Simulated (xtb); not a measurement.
C$_{8}$H$_{9}$, doublet, geometry from GFN2-xTB.

Here is a job for xtb.
```
$ xtb mol.xyz --gfn 2 --uhf 1 --alpb thf --json

# file mol.xyz
17

C     -2.86940762     0.04230958     0.04061680
C     -1.49251200     0.02059238     0.02077269
C     -0.76964542    -1.10670664    -0.46122192
C      0.60065833    -1.11868845    -0.47556411
C      1.34045314    -0.02581735    -0.01768787
C      2.83523812    -0.03240613    -0.04110719
C      0.64717806     1.09259535     0.45923992
C     -0.72087053     1.12517956     0.48211883
H     -3.44548796    -0.79521068    -0.30925238
H     -3.40864576     0.89741059     0.40629066
H     -1.32637261    -1.96090267    -0.81821381
H      1.12443398    -1.98904985    -0.84687777
H      3.21858061    -1.01579588    -0.30197407
H      3.23522463     0.25477780     0.93086154
H      3.20460889     0.68682114    -0.77355242
H      1.21174650     1.94351087     0.81542914
H     -1.24064055     1.99608895     0.85428617
```

Task: What does this run give for the dipole moment, partial charges in atom order?

Result: 
```json
{
 "dipole_moment": "1.06 D",
 "partial_charges_in_atom_order": "C1 -0.11, C2 0.02, C3 -0.04, C4 -0.04, C5 0.02, C6 -0.12, C7 -0.04, C8 -0.04, H9 0.04, H10 0.04, H11 0.03, H12 0.03, H13 0.05, H14 0.05, H15 0.06, H16 0.03, H17 0.03"
}
```
